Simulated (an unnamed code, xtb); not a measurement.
# C6H6Se: which of two isomers lies lower

Structure I: `C=c1ccc(=C)[se]1`, a singlet. Structure II: `C=C1C=C[Se]C=C1`, a singlet. Both are isolated molecules in the gas phase, relaxed with PBE-D3(BJ)/def2-SVP.

Task: Which of the two would you expect CCSD(T)/def2-SVP + ΔMP2/def2-TZVPP electronic energies to favour?

Result: Too close to call at this level: CCSD(T)/def2-SVP + ΔMP2/def2-TZVPP gives E(II) − E(I) = +0.50 kcal/mol.

The same difference at several levels:

| level | geometry | E(II) − E(I) (kcal/mol) | departure from the last row (kcal/mol) | job, with rough time for the two |
| --- | --- | --- | --- | --- |
| GFN2-xTB | GFN2-xTB | −1.05 | −1.55 | optimisation |
| HF/STO-3G | GFN2-xTB | −0.46 | −0.96 | single point, 0.7 s |
| r2SCAN-D4/def2-SVP | GFN2-xTB | −0.54 | −1.04 | single point, 3.7 s |
| PBE-D3(BJ)/def2-SVP | PBE-D3(BJ)/def2-SVP | −0.76 | −1.26 | optimisation, 15 s |
| HF/def2-SVP | PBE-D3(BJ)/def2-SVP | −0.70 | −1.20 | part of the CCSD(T) run |
| MP2/def2-SVP | PBE-D3(BJ)/def2-SVP | +0.20 | −0.30 | part of the CCSD(T) run |
| CCSD(T)/def2-SVP | PBE-D3(BJ)/def2-SVP | −0.11 | −0.61 | single point |
| CCSD(T)/def2-SVP + ΔMP2/def2-TZVPP | PBE-D3(BJ)/def2-SVP | +0.50 |  | single point, 77 s |

As drawn, both hold the same kinds of bond in the same numbers. Structure I has a 5-membered ring, II a 6-membered ring.

The largest departure from CCSD(T)/def2-SVP + ΔMP2/def2-TZVPP is that of GFN2-xTB, 1.55 kcal/mol. The last row adds to CCSD(T) the change of the MP2 difference between the two basis sets, here +0.61 kcal/mol.

With thermal terms from frequencies at re-optimised GFN2-xTB minima (ideal gas, soft modes damped towards free rotors, one conformer each, 298.15 K, 1 atm): the zero-point term adds +0.61 kcal/mol; ΔH is +0.92 and ΔG +1.19 kcal/mol.

The correlated steps freeze 15 core orbitals; the filled d shell of Se is correlated, in a basis made for valence electrons. Programs: unnamed code, xtb 6.7.1; the last row on 4 threads of Intel(R) Xeon(R) Platinum 8175M CPU @ 2.50GHz (Skylake/Cascade Lake) on a shared host.
